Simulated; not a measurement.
The numbers below are computed, except where a source is named.
The mendelevium ion Md+, 100 electrons, occupied as [Xe] 4f14 5d10 5f13 6s1 6p6 7s1 6f1 (not the ground configuration). Level of theory: scalar-relativistic Kohn-Sham, exchange-only PBE, spin-polarised, spherical densities, finite nucleus; open shells are filled with parallel spins first (spin-orbit coupling, left out, can overturn this in heavy ions); Fermi nuclear charge, rms radius 5.89 fm (estimated from 0.836 A^(1/3) + 0.57 fm) (a radial shooting solver on a logarithmic mesh with Libxc functionals).

Local quantities along the radius. ELF = 1/(1 + alpha^2) is the electron localisation function; alpha = (tau - tau_W)/tau_unif compares the Pauli kinetic energy density with that of the uniform gas (summed over spins); -r V(r) is the screened charge that the Kohn-Sham potential of spin up presents (atomic units); r v_xc is r times the local exchange-correlation potential of spin up (hartree bohr). tau is taken from the large components.

r (bohr)	ELF	alpha	-r V(r)	r v_xc
0.0005918	1.000	0.01492	100.6	-0.1538
0.0007001	1.000	0.01612	100.5	-0.1632
0.0008348	1.000	0.01764	100.4	-0.1746
0.0009876	1.000	0.01942	100.3	-0.1873
0.001178	1.000	0.02175	100.2	-0.2028
0.001404	0.999	0.02470	99.97	-0.2208
0.001661	0.999	0.02833	99.77	-0.2403
0.001981	0.999	0.03332	99.52	-0.2631
0.002362	0.998	0.04006	99.23	-0.2882
0.002794	0.998	0.04891	98.90	-0.3140
0.003332	0.996	0.06203	98.49	-0.3425
0.003941	0.994	0.08027	98.04	-0.3705
0.0047	0.988	0.1091	97.50	-0.3997
0.005604	0.977	0.1544	96.86	-0.4277
0.006629	0.952	0.2237	96.15	-0.4521
0.007905	0.895	0.3424	95.30	-0.4742
0.009426	0.777	0.5362	94.31	-0.4920
0.01115	0.603	0.8122	93.23	-0.5055
0.0133	0.427	1.159	91.94	-0.5176
0.01573	0.341	1.389	90.52	-0.5332
0.01876	0.360	1.334	88.85	-0.5726
0.02236	0.478	1.046	86.97	-0.6463
0.02646	0.626	0.7737	84.95	-0.7306
0.03155	0.729	0.6104	82.57	-0.8102
0.03732	0.745	0.5856	80.03	-0.8641
0.0445	0.661	0.7169	77.08	-0.8898
0.05306	0.480	1.040	73.82	-0.8894
0.06277	0.356	1.346	70.43	-0.8943
0.07485	0.403	1.218	66.62	-0.9715
0.08925	0.582	0.8473	62.55	-1.109
0.1056	0.694	0.6638	58.41	-1.209
0.1259	0.650	0.7341	53.85	-1.231
0.1489	0.446	1.115	49.32	-1.182
0.1776	0.323	1.449	44.47	-1.161
0.2118	0.484	1.033	39.66	-1.314
0.2505	0.677	0.6908	35.10	-1.464
0.2987	0.699	0.6563	30.50	-1.483
0.3562	0.516	0.9679	26.18	-1.358
0.4214	0.300	1.528	22.33	-1.213
0.5024	0.387	1.258	18.65	-1.250
0.5944	0.609	0.8005	15.42	-1.381
0.7087	0.634	0.7600	12.32	-1.408
0.8451	0.524	0.9523	9.670	-1.351
0.9997	0.435	1.141	7.628	-1.284
1.192	0.433	1.145	5.969	-1.227
1.41	0.466	1.071	4.767	-1.150
1.682	0.441	1.127	3.828	-1.022
2.005	0.321	1.454	3.163	-0.8740
2.372	0.194	2.036	2.738	-0.7612
2.828	0.155	2.338	2.440	-0.6822
3.373	0.188	2.078	2.221	-0.6226
3.99	0.105	2.926	2.047	-0.5710
4.758	0.024	6.404	1.906	-0.5404
5.628	0.013	8.696	1.749	-0.4795
6.711	0.017	7.559	1.743	-0.5649
8.002	0.022	6.727	1.697	-0.5943
9.466	0.019	7.155	1.577	-0.5254
11.29	0.012	9.199	1.481	-0.4608
13.46	0.005	14.39	1.447	-0.4408
15.92	0.001	27.70	1.408	-0.4070
18.99	0.000	76.00	1.282	-0.2824
22.46	0.000	287.8	1.150	-0.1503

On this mesh the ELF has minima near r = 0.016, 0.063, 0.18, 0.42 bohr, which separate the shells, and maxima near 0.037 (0.74), 0.11 (0.69), 0.30 (0.70), 0.71 (0.63), 1.4 (0.47), 3.4 (0.19).

Cost: the run behind this took 0.52 s of wall time on one thread (processor not recorded).
